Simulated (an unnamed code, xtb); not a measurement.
**Relative energy of two conformers of C2H10NSbSi**

Structure a: `C[SiH2][NH][SbH][CH3]`, a singlet. Structure b: `C[SiH2][NH][SbH][CH3]`, a singlet. Both are isolated molecules in the gas phase, relaxed with PBE0-D4/def2-SVP.

a (Å):

```xyz
15

C    -1.2871   -0.1404    2.4661
C     2.1997   -0.9170   -1.4323
N    -0.7647   -0.5020   -0.4783
Sb    0.2521   -1.8576   -1.6289
Si   -1.8517   -0.8586    0.8250
H    -1.2250    0.9585    2.4159
H    -0.2927   -0.5247    2.7411
H    -1.9949   -0.3988    3.2703
H    -1.9084   -2.3525    0.9137
H    -3.2397   -0.3497    0.5580
H    -0.6367    0.4706   -0.7454
H    -0.0464   -1.0596   -3.1324
H     2.8798   -1.3017   -2.2071
H     2.6135   -1.1537   -0.4418
H     2.1107    0.1732   -1.5386
```

b (Å):

```json
{"atom": "C", "x (Å)": "1.8020", "y (Å)": "-0.2952", "z (Å)": "0.1014"}
{"atom": "C", "x (Å)": "-2.6292", "y (Å)": "-0.0657", "z (Å)": "3.3894"}
{"atom": "N", "x (Å)": "-1.0418", "y (Å)": "0.3064", "z (Å)": "0.6784"}
{"atom": "Sb", "x (Å)": "-0.8248", "y (Å)": "0.8792", "z (Å)": "2.6363"}
{"atom": "Si", "x (Å)": "0.0099", "y (Å)": "-0.7393", "z (Å)": "-0.2249"}
{"atom": "H", "x (Å)": "2.0596", "y (Å)": "-0.4229", "z (Å)": "1.1648"}
{"atom": "H", "x (Å)": "2.0034", "y (Å)": "0.7509", "z (Å)": "-0.1760"}
{"atom": "H", "x (Å)": "2.4710", "y (Å)": "-0.9459", "z (Å)": "-0.4835"}
{"atom": "H", "x (Å)": "-0.1642", "y (Å)": "-2.2008", "z (Å)": "0.0896"}
{"atom": "H", "x (Å)": "-0.3237", "y (Å)": "-0.5730", "z (Å)": "-1.6768"}
{"atom": "H", "x (Å)": "-1.9711", "y (Å)": "0.4599", "z (Å)": "0.2961"}
{"atom": "H", "x (Å)": "-1.6228", "y (Å)": "2.3937", "z (Å)": "2.4267"}
{"atom": "H", "x (Å)": "-2.4518", "y (Å)": "-1.1453", "z (Å)": "3.4945"}
{"atom": "H", "x (Å)": "-3.4657", "y (Å)": "0.1004", "z (Å)": "2.6965"}
{"atom": "H", "x (Å)": "-2.8860", "y (Å)": "0.3528", "z (Å)": "4.3740"}
```

**Question.** Estimate which is lower in electronic energy at CCSD(T)/def2-SVP + ΔMP2/def2-TZVPP, and by roughly how much.

**Answer.** CCSD(T)/def2-SVP + ΔMP2/def2-TZVPP gives E(b) − E(a) = +0.22 kcal/mol, slightly favouring structure a, which is too small a margin to settle the true order.

How the difference moves with the method:

```tsv
level	geometry	E(b) − E(a) (kcal/mol)	departure from the last row (kcal/mol)	job, with rough time for the two
PBE0-D4/def2-SVP	PBE0-D4/def2-SVP	+0.17	−0.05	optimisation, 4.8 min
HF/def2-SVP	PBE0-D4/def2-SVP	+0.71	+0.49	part of the CCSD(T) run
MP2/def2-SVP	PBE0-D4/def2-SVP	+0.29	+0.07	part of the CCSD(T) run
CCSD(T)/def2-SVP	PBE0-D4/def2-SVP	+0.34	+0.12	single point
CCSD(T)/def2-SVP + ΔMP2/def2-TZVPP	PBE0-D4/def2-SVP	+0.22		single point, 1.9 min
```

The largest departure from CCSD(T)/def2-SVP + ΔMP2/def2-TZVPP is that of HF/def2-SVP, 0.49 kcal/mol. Levels run at GFN2-xTB geometries aren't shown. The last row adds to CCSD(T) the change of the MP2 difference between the two basis sets, here −0.12 kcal/mol.

With thermal terms from frequencies at re-optimised GFN2-xTB minima (ideal gas, soft modes damped towards free rotors, one conformer each, 298.15 K, 1 atm): the zero-point term adds +0.15 kcal/mol; ΔH is +0.27 and ΔG +0.59 kcal/mol.

The correlated steps freeze 12 core orbitals; the filled d shell of Sb is correlated, in a basis made for valence electrons. Atoms past krypton carry core potentials in the def2 sets and no spin–orbit term is included. Run with the unnamed code, xtb 6.7.1; the last row on 2 threads of Arm Neoverse V2 on a shared host.

Wall-clock times with 15 atoms in the input: unnamed code (10 runs), 0.52 s to 3 min each. They ran on 2 threads of Arm Neoverse V2. Each time covers all that its run computed. The machines were shared, and the unnamed code was a development build.
